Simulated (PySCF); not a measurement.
A series of related molecules.

All values: PBE0/pcSseg-1 (PySCF) at GFN2-xTB geometries, gas phase, one conformer each.

**Question.** Rank by the highest Hirshfeld charge on any atom, highest value first.
A. `C=C1OCC=C[SiH2]O1`
B. `C(#N)/C=C1\CC=C[SiH2]O1`
C. `S1C(CC=C[SiH2]1)=C`

**Answer.** B (+0.422 e), A (+0.386 e), C (+0.319 e).

**Question.** Rank by the lowest IAO charge on any atom, highest value first.
A. `N#C/C=C1\CC=C[SiH2]O1`
B. `C1=CCOC(=C)O[SiH2]1`
C. `C=C1CC=C[SiH2]S1`

**Answer.** C (-0.451 e), A (-0.565 e), B (-0.580 e).

**Question.** Rank by HOMO–LUMO gap, highest first.
A. `C=C1CC=C[SiH2]S1`
B. `C=C1OCC=C[SiH2]O1`
C. `C#CC1=CCC(=C)O[SiH2]1`

**Answer.** B (6.12 eV), A (5.61 eV), C (5.49 eV).

All values together:

```tsv
SMILES	formula	μ (D)	HOMO (eV)	LUMO (eV)	lowest IAO charge (e)	highest IAO charge (e)	lowest Hirshfeld charge (e)	highest Hirshfeld charge (e)
C#CC1=CCC(=C)O[SiH2]1	C7H8OSi	1.36	-6.73	-1.24	-0.593 (O)	+1.022 (Si)	-0.197 (O)	+0.417 (Si)
N#C/C=C1\CC=C[SiH2]O1	C6H7NOSi	5.47	-7.11	-1.10	-0.565 (O)	+1.002 (Si)	-0.242 (N)	+0.422 (Si)
C=C1OCC=C[SiH2]O1	C5H8O2Si	2.48	-6.71	-0.59	-0.580 (O)	+0.986 (Si)	-0.200 (O)	+0.386 (Si)
C=C1CC=C[SiH2]S1	C5H8SSi	2.14	-6.37	-0.76	-0.451 (C)	+0.686 (Si)	-0.153 (C)	+0.319 (Si)
```

Conformers: `[CH:1]#[C:2][C:3]1=[CH:4][CH2:5][C:6](=[CH2:7])[O:8][SiH2:9]1` with C3–C4–C5–C6 45°, C4–C5–C6–C7 130°, C5–C6–O8–Si9 15°, C6–O8–Si9–C3 21°; `[N:1]#[C:2]/[CH:3]=[C:4]1\[CH2:5][CH:6]=[CH:7][SiH2:8][O:9]1` with C3–C4–C5–C6 133°, C4–C5–C6–C7 42°, C6–C7–Si8–O9 -25°, C7–Si8–O9–C4 20°; `[CH2:1]=[C:2]1[O:3][CH2:4][CH:5]=[CH:6][SiH2:7][O:8]1` with C1–C2–O3–C4 -88°, C2–O3–C4–C5 -84°, O3–C4–C5–C6 8°, C5–C6–Si7–O8 38°; `[CH2:1]=[C:2]1[CH2:3][CH:4]=[CH:5][SiH2:6][S:7]1` with C1–C2–C3–C4 -110°, C2–C3–C4–C5 -61°, C4–C5–Si6–S7 37°, C5–Si6–S7–C2 -22°.

Time and hardware: 4 timed runs behind this (PBE0/pcSseg-1 NMR shielding; inputs of 15 to 17 atoms) took 29 to 61 s of wall time each, on one thread of Arm Neoverse N1 or Arm Neoverse V2. The hosts were shared with other jobs.
